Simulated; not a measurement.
Values are calculated unless marked as measured or tabulated.
All-electron atom: Cn in [Hg] 5f14 6p5 6d10 7s2 7p1 (a chosen configuration; the ground configuration is not known).

Level of theory: Dirac Kohn-Sham, LDA (Slater exchange, Perdew-Zunger correlation), spin-unpolarised, spherical densities, finite nucleus; open shells fill j = l - 1/2 first; Fermi nuclear charge, rms radius 6.07 fm (estimated from 0.836 A^(1/3) + 0.57 fm) (a radial shooting solver on a logarithmic mesh with Libxc functionals).

Energy parts (eV):
part                       energy
total                 -1287950.94
kinetic                1836942.44
electron-nucleus      -3565820.72
Hartree                 459430.09
exchange-correlation    -18502.75

Orbitals (lengths in bohr, moments of r in powers of bohr; <r^-3> diverges for s and p1/2):
orbital  occ.  eigenvalue (eV)      <r^2>       <r^4>  <r^-3>
1s1/2       2        -191205.2  0.0001412   6.268e-08       -
2s1/2       2        -38842.21   0.002003   7.507e-06       -
2p1/2       2        -37892.70   0.001286   3.890e-06       -
2p3/2       4        -27064.05   0.002434  0.00001173   74070
3s1/2       2        -10400.10    0.01325   0.0002709       -
3p1/2       2        -9923.011    0.01154   0.0002174       -
3p3/2       4        -7306.797    0.01751   0.0004811   20130
3d3/2       4        -6543.609    0.01281   0.0002892    3650
3d5/2       6        -6096.041    0.01432   0.0003534    2427
4s1/2       2        -2965.426    0.05966    0.005096       -
4p1/2       2        -2729.833    0.05773    0.004887       -
4p3/2       4        -1984.916    0.08186    0.009678    5895
4d3/2       4        -1614.353    0.07766    0.009158    1047
4d5/2       6        -1493.972    0.08451     0.01079   670.4
4f5/2       6        -1007.233    0.07236    0.008827   182.5
4f7/2       8        -971.8298    0.07536    0.009523   165.2
5s1/2       2        -768.0884     0.2305     0.07379       -
5p1/2       2        -662.2826     0.2387     0.08029       -
5p3/2       4        -448.2978     0.3356      0.1585    1685
5d3/2       4        -293.2908     0.3789      0.2101   270.0
5d5/2       6        -263.0108     0.4132      0.2501   169.0
5f5/2       6         -80.4598     0.5725      0.5463   33.91
5f7/2       8         -74.1078     0.6006      0.6039   30.11
6s1/2       2        -139.7689     0.9596       1.289       -
6p1/2       2        -101.5534      1.095       1.714       -
6p3/2       3         -56.8467      1.670       4.071   329.0
6d3/2       4         -13.5103      2.985       15.35   32.85
6d5/2       6         -10.0096      3.538       22.40   18.77
7s1/2       2         -11.2645      6.386       63.84       -
7p1/2       1          -4.0515      10.96       212.1       -
7p3/2       0          -1.2642      24.91        1200   15.21

The highest occupied level is 7p1/2 at -4.051 eV. The electron density at the nucleus is 3.482e+07 e/bohr^3. The density falls to 0.001 e/bohr^3 at r = 4.45 bohr. Summed over all electrons, <r^2> = 83.23 bohr^2, which gives a Langevin (diamagnetic) susceptibility term of -65.9 x 10^-6 cm^3/mol.

The run behind this took 0.26 s on one thread (processor not recorded).
